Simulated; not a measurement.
Reactions of C₇H₁₀, SMILES `C=CC(C=C)=CC`.

Program: an electronic-structure code. Geometries: PBE0-D4/def2-TZVP. ΔE: electronic, gas phase. CCSD(T)/CBS adds triple-zeta CCSD(T) − MP2 to the extrapolated MP2 energy (def2 sets, frozen cores). This one scheme is used for every species. Double bonds are as drawn, so ΔE can hold a change between cis and trans. def2 core potentials past Kr. For Sn outer-core shells are correlated without core-valence functions, which leaves a few kJ/mol of doubt a bond. One conformer a species, not always the lowest.

**Question.** Order these by ΔE at CCSD(T)/CBS, lowest first. (Best estimate.)
A. `C=CC(C=C)=CC` + `O[SiH2][SiH3]` → `C=CO[SiH2][SiH3]` + `C=C/C=C/C`
B. `C=CC(C=C)=CC` + `[OH][SnH3]` → `C=C[O][SnH3]` + `C=C/C=C/C`
C. `C=CC(C=C)=CC` + H–F → `C=CF` + `C=C/C=C/C`

**Answer.** B (+23.7 kJ/mol), A (+38.9 kJ/mol), C (+51.8 kJ/mol).

Largest T1 diagnostic: 0.015, for `C=C[O][SnH3]`.

Wall-clock times of runs on species here: PBE0-D4/def2-TZVP vibrational analysis (6 runs), 1.2 s to 3.8 min each. They ran on 2 to 4 threads of AMD EPYC 7R13 or Arm Neoverse V1 (where recorded). Some shared hosts; development build.
